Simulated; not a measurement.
Reactions of `N[SiH2]CBS`.

Computed with an electronic-structure code on PBE0-D4/def2-TZVP structures; ΔE is electronic, products minus reactants. CCSD(T)/CBS is the MP2 limit (def2-TZVPP, def2-QZVPP) plus CCSD(T) − MP2 in def2-TZVPP, frozen cores. This one scheme is used for every species. def2 core potentials past Kr. For In outer-core shells are correlated without core-valence functions, which leaves a few kJ/mol of doubt a bond. One conformer a species, not always the lowest. Close contacts that the SMILES don't draw, and that count in the energies: In···N 2.39 Å in `N[SiH2][NH][InH2]`; H···Al 2.00 Å in `N[SiH2][AlH][S][SiH3]`.

**Question.** Order these by ΔE at CCSD(T)/CBS, lowest first. (An estimate is asked.)
A. `N[SiH2]CBS` + `N=C(F)S` → `N=C(F)S[SiH2]N` + `CBS`
B. `N[SiH2]CBS` + `NC[SiH3]` → `[SiH3]CBS` + `NC[SiH2]N`
C. `N[SiH2]CBS` + `C[NH][InH2]` → `N[SiH2][NH][InH2]` + `CCBS`
D. `N[SiH2]CBS` + `[CH3][AlH][S][SiH3]` → `N[SiH2][AlH][S][SiH3]` + `CCBS`
E. `N[SiH2]CBS` + `CCC(C)N` → `CC(N)[SiH2]N` + `CCCBS`
F. `N[SiH2]CBS` + NH₃ → `NC[SiH2]N` + `BS`
G. `N[SiH2]CBS` + `NB(O)O[SiH3]` → `O[SiH2]CBS` + `NB(N)O[SiH3]`

**Answer.** C (-27.7 kcal/mol), A (-12.1 kcal/mol), G (-1.4 kcal/mol), B (+0.6 kcal/mol), E (+11.5 kcal/mol), D (+18.6 kcal/mol), F (+28.1 kcal/mol).

Largest T1 diagnostic: 0.016, for `C[NH][InH2]`.

Wall-clock times of runs on species here (4 to 16 atoms): PBE0-D4/def2-TZVPP single point (20 runs), 0.46 to 5.5 s each; PBE0-D4/def2-TZVP vibrational analysis (13 runs), 7.5 s to 6.3 min each. They ran on 2 to 4 threads of various AMD EPYC, Arm Neoverse and Intel Xeon processors (where recorded). Some hosts were shared, and the program was a development build.
